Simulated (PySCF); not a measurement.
**Checking a proposed structure**

A compound C9H8 gives the data below (simulated from a calculation) and was assigned the structure `C#CC1C=CC=CC=C1`.

13C{1H} NMR (computed): δ 138.6 (CH, 2C), 133.6 (CH, 2C), 132.6 (CH), 129.0 (C), 96.0 (C), 87.5 (C), 5.8 (CH3).

1H NMR (400 MHz, computed): δ 7.74 (d, 2H), 7.57 (m, 2H), 7.51 (m, 1H), 2.28 (s, 3H).

How the numbers were obtained: σ from GIAO-PBE0/pcSseg-1, coordinates at the GFN2-xTB level, in PySCF (non-relativistic Hamiltonian, one conformer, isolated molecule, averaged over atoms made equivalent by symmetry, fast rotation or ring inversion).

Shifts are taken against calculated references (same method and geometry level): 1H (σref 31.72), 13C (σref 186.93) vs TMS.

(1) Compare with the shifts computed for the proposed structure, pairing carbons in order of shift.

(2) Which isomer fits?

## Answers

(1) Numbering as in the mapped SMILES `[CH:1]#[C:2][CH:3]1[CH:4]=[CH:5][CH:6]=[CH:7][CH:8]=[CH:9]1`. Each H is labelled by its parent atom.

```json
{"atom": "C6", "computed for proposal": "137.5", "given list": "138.6", "difference": "-1.1"}
{"atom": "C7", "computed for proposal": "137.5", "given list": "138.6", "difference": "-1.1"}
{"atom": "C5", "computed for proposal": "130.1", "given list": "133.6", "difference": "-3.5"}
{"atom": "C8", "computed for proposal": "130.1", "given list": "133.6", "difference": "-3.5"}
{"atom": "C4", "computed for proposal": "127.5", "given list": "132.6", "difference": "-5.1"}
{"atom": "C9", "computed for proposal": "127.5", "given list": "129.0", "difference": "-1.5"}
{"atom": "C2", "computed for proposal": "91.9", "given list": "96.0", "difference": "-4.1"}
{"atom": "C1", "computed for proposal": "74.9", "given list": "87.5", "difference": "-12.6"}
{"atom": "C3", "computed for proposal": "33.8", "given list": "5.8", "difference": "+28.0"}
```

The rms difference is 10.6 ppm and the largest +28.0 ppm at C3 (allylic sp3 CH). The proposal also would give 6 carbon signals, not 7. The carbon types in order of shift don't match either: CH, CH, CH, CH, CH, CH, C, CH, CH for the proposal against CH, CH, CH, CH, CH, C, C, C, CH3 in the data. The proposal doesn't fit.

(2) 1-phenyl-1-propyne.

Carbon types of the structure: 3 × C, 5 × CH, 1 × CH3, which accounts for all hydrogens. δC 138.6, 133.6, 132.6: aromatic CH; the aromatic region. δC 129.0: substituted aromatic carbon. δC 96.0, 87.5: alkyne carbon; the triple bond shields along its axis, which puts it between sp3 and sp2 carbons. δH 7.74, 7.57, 7.51: hydrogen on an aromatic CH; it sits in the deshielding region of the aromatic ring current.

The data come from this structure; uniqueness wasn't tested.

Shifts are as computed. Against solution values, carbons near 30 ppm lie about +3 ppm off and those near 130 ppm about +5 ppm. Of 1211 compounds with measured shifts, 218 miss one by over three times the rms of a fit or turn the order of signals round; such compounds aren't used in these exercises. Multiplicities follow the n + 1 count of equivalent neighbours, as no J values were calculated; m marks all less simple cases, F and P coupling included.

Of two timed runs behind this (PBE0/pcSseg-1 NMR shielding; inputs of 17 atoms), the shorter needed 22 s of wall time and the longer 25 s, on one thread of Arm Neoverse V2 (where recorded). Some hosts were shared, so the times are rough.
